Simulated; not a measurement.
Species: Ru. Configuration: [Kr] 4d(up 3.875, down 3.125) 5s(up 0.5, down 0.5) (fractional occupations, a model configuration).

All-electron calculation, scalar-relativistic Kohn-Sham, PBEsol, spin-polarised, spherical densities, finite nucleus; Fermi nuclear charge, rms radius 4.4809 fm. Program: a radial shooting solver on a logarithmic mesh with Libxc functionals.

Energy parts (hartree):
| part | energy |
|---|---|
| total | -4528.36196 |
| kinetic | 4682.21792 |
| electron-nucleus | -10926.28546 |
| Hartree | 1846.73295 |
| exchange-correlation | -131.02737 |

Orbitals (lengths in bohr, moments of r in powers of bohr; r(max) is where P^2 peaks):
[
 {"orbital": "1s up", "occ.": "1", "eigenvalue (hartree)": "-805.6789", "r(max)": "0.02173"},
 {"orbital": "1s down", "occ.": "1", "eigenvalue (hartree)": "-805.6789", "r(max)": "0.02173"},
 {"orbital": "2s up", "occ.": "1", "eigenvalue (hartree)": "-115.8501", "r(max)": "0.1230"},
 {"orbital": "2s down", "occ.": "1", "eigenvalue (hartree)": "-115.8465", "r(max)": "0.1230"},
 {"orbital": "2p up", "occ.": "3", "eigenvalue (hartree)": "-103.7800", "r(max)": "0.09825"},
 {"orbital": "2p down", "occ.": "3", "eigenvalue (hartree)": "-103.7772", "r(max)": "0.09825"},
 {"orbital": "3s up", "occ.": "1", "eigenvalue (hartree)": "-20.39182", "r(max)": "0.3618"},
 {"orbital": "3s down", "occ.": "1", "eigenvalue (hartree)": "-20.38977", "r(max)": "0.3618"},
 {"orbital": "3p up", "occ.": "3", "eigenvalue (hartree)": "-16.42582", "r(max)": "0.3550"},
 {"orbital": "3p down", "occ.": "3", "eigenvalue (hartree)": "-16.42352", "r(max)": "0.3550"},
 {"orbital": "3d up", "occ.": "5", "eigenvalue (hartree)": "-10.03864", "r(max)": "0.3009"},
 {"orbital": "3d down", "occ.": "5", "eigenvalue (hartree)": "-10.03522", "r(max)": "0.3010"},
 {"orbital": "4s up", "occ.": "1", "eigenvalue (hartree)": "-2.81226", "r(max)": "0.9140"},
 {"orbital": "4s down", "occ.": "1", "eigenvalue (hartree)": "-2.79581", "r(max)": "0.9134"},
 {"orbital": "4p up", "occ.": "3", "eigenvalue (hartree)": "-1.71278", "r(max)": "0.9825"},
 {"orbital": "4p down", "occ.": "3", "eigenvalue (hartree)": "-1.69532", "r(max)": "0.9818"},
 {"orbital": "4d up", "occ.": "3.875", "eigenvalue (hartree)": "-0.19974", "r(max)": "1.215"},
 {"orbital": "4d down", "occ.": "3.125", "eigenvalue (hartree)": "-0.18304", "r(max)": "1.215"},
 {"orbital": "5s up", "occ.": "0.5", "eigenvalue (hartree)": "-0.16021", "r(max)": "2.713"},
 {"orbital": "5s down", "occ.": "0.5", "eigenvalue (hartree)": "-0.15329", "r(max)": "2.742"}
]

The highest occupied level is 5s down at -4.171 eV. The electron density at the nucleus is 1.123e+05 e/bohr^3 (large components only). Spin moment in Bohr magnetons: 0.75. The density falls to 0.001 e/bohr^3 at r = 4.50 bohr. The spin density at the nucleus is -0.2317 e/bohr^3 (1s -0.0090, 2s -0.1724, 3s 0.0590, 4s -0.3908, 5s 0.2815). Summed over all electrons, <r^2> = 53.13 bohr^2, which gives a Langevin (diamagnetic) susceptibility term of -42.1 x 10^-6 cm^3/mol.

The calculation behind this took 0.26 s on one thread (processor not recorded).
